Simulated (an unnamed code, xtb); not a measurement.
One start, two levels: C3H9Si (intended: SMILES [CH2][SiH](C)C), positions of C1 and Si2 exchanged.

```xyz
13

C     -0.3690    -0.3476    -0.2165
Si    -1.6813     0.4096     0.8377
C      1.0383    -1.0343     0.8823
C      0.4174     0.9611    -1.3641
H     -2.6756     0.0058     0.9098
H     -1.5079     1.2752     1.4535
H     -0.9348    -1.4399    -1.0250
H      1.8415    -1.4446     0.2776
H      0.6750    -1.8230     1.5331
H      1.4597    -0.2548     1.5108
H     -0.2658     1.2504    -2.1586
H      1.3235     0.5820    -1.8265
H      0.6789     1.8600    -0.8140
```
Charge 0, spin multiplicity 2.

With GFN2-xTB as run in xtb 6.7.1 the first stationary point (minimum) lies 291.6 kcal/mol below the start; the exchanged atoms stay exchanged, giving an isomer (relative to the intended structure: lost C1–H5, C1–H6, Si2–C3, Si2–C4 …; formed C1–C3, C1–C4, C1–H7, Si2–H5 …), SMILES CC(C)[SiH2]; point group C1.

Q: What does PBE0/def2-TZVP, unrestricted as run in the unnamed code give from the same start?

A: The same connectivity: the first stationary point (minimum) lies 221.0 kcal/mol below the start; the exchanged atoms stay exchanged, giving an isomer (relative to the intended structure: lost C1–H5, C1–H6, Si2–C3, Si2–C4 …; formed C1–C3, C1–C4, C1–H7, Si2–H5 …), SMILES CC(C)[SiH2]; point group C1.
Bonds (Å): C1–Si2 1.892, C1–C3 1.529, C1–C4 1.526, C1–H7 1.097, Si2–H5 1.493, Si2–H6 1.494, C3–H8 1.096, C3–H9 1.093, C3–H10 1.094, C4–H11 1.093, C4–H12 1.095, C4–H13 1.094; angles (°): Si2–C1–C3 110.5, Si2–C1–C4 111.6, Si2–C1–H7 106.1, C3–C1–C4 111.4, C3–C1–H7 108.4, C4–C1–H7 108.6, C1–Si2–H5 111.6, C1–Si2–H6 110.9, H5–Si2–H6 109.2, C1–C3–H8 110.5, C1–C3–H9 112.2, C1–C3–H10 111.2, H8–C3–H9 107.7, H8–C3–H10 107.4 (the first ones only). GFN2-xTB: This xTB method has no spin polarisation; the multiplicity only sets the occupations.
PBE0: Another start of this set ends 11.3 kcal/mol lower at this level (the intended structure, SMILES [CH2][SiH](C)C; Cs).
PBE0: <S²> = 0.75. Bonds are judged by distance (1.2 times the sum of covalent radii, 1.32 for bridging hydrogen, 1.5 where pieces are held stiffly; atoms across a flat four-ring of two O, N, S or halogen bridges, and doubly bridged s-block atoms, are not joined).
